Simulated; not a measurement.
Species: neutral titanium. Configuration: [Ar] 3d2 4s1 4p1 (not the ground configuration). All-electron calculation, Dirac Kohn-Sham, BLYP, spin-unpolarised, spherical densities, point nucleus; open shells fill j = l - 1/2 first. Program: a radial shooting solver on a logarithmic mesh with Libxc functionals.

Unscreened Slater integrals over Kohn-Sham orbitals (eV). Large and small components are both included. Empty in this configuration: 3d5/2.

integral,value
"F0(4p1/2,4p1/2)",5.2971
"F0(4p1/2,4s1/2)",6.0273
"G1(4p1/2,4s1/2)",3.6847
"F0(4p1/2,3d3/2)",6.8771
"G1(4p1/2,3d3/2)",0.88420
"F0(4p1/2,3p3/2)",7.0661
"G2(4p1/2,3p3/2)",0.28135
"F0(4p1/2,3d5/2)",6.8748
"G3(4p1/2,3d5/2)",0.65823
"F0(4s1/2,4s1/2)",7.2090
"F0(4s1/2,3d3/2)",8.9412
"G2(4s1/2,3d3/2)",1.5244
"F0(4s1/2,3p3/2)",9.3344
"G1(4s1/2,3p3/2)",0.56719
"F0(4s1/2,3d5/2)",8.9363
"G2(4s1/2,3d5/2)",1.5333
"F0(3d3/2,3d3/2)",16.316
"F2(3d3/2,3d3/2)",7.2687
"F0(3d3/2,3p3/2)",18.898
"F2(3d3/2,3p3/2)",8.6249
"G1(3d3/2,3p3/2)",10.721
"G3(3d3/2,3p3/2)",6.3951
"F0(3d3/2,3d5/2)",16.288
"F2(3d3/2,3d5/2)",7.2555
"G2(3d3/2,3d5/2)",7.2527
"G4(3d3/2,3d5/2)",4.4615
"F0(3p3/2,3p3/2)",22.604
"F2(3p3/2,3p3/2)",11.307
"F0(3p3/2,3d5/2)",18.860
"F2(3p3/2,3d5/2)",8.6023
"G1(3p3/2,3d5/2)",10.693
"G3(3p3/2,3d5/2)",6.3778
"F0(3d5/2,3d5/2)",16.260
"F2(3d5/2,3d5/2)",7.2424
"F4(3d5/2,3d5/2)",4.4549

Timing: the run behind this needed 0.1 s (wall time) on one thread (processor not recorded).
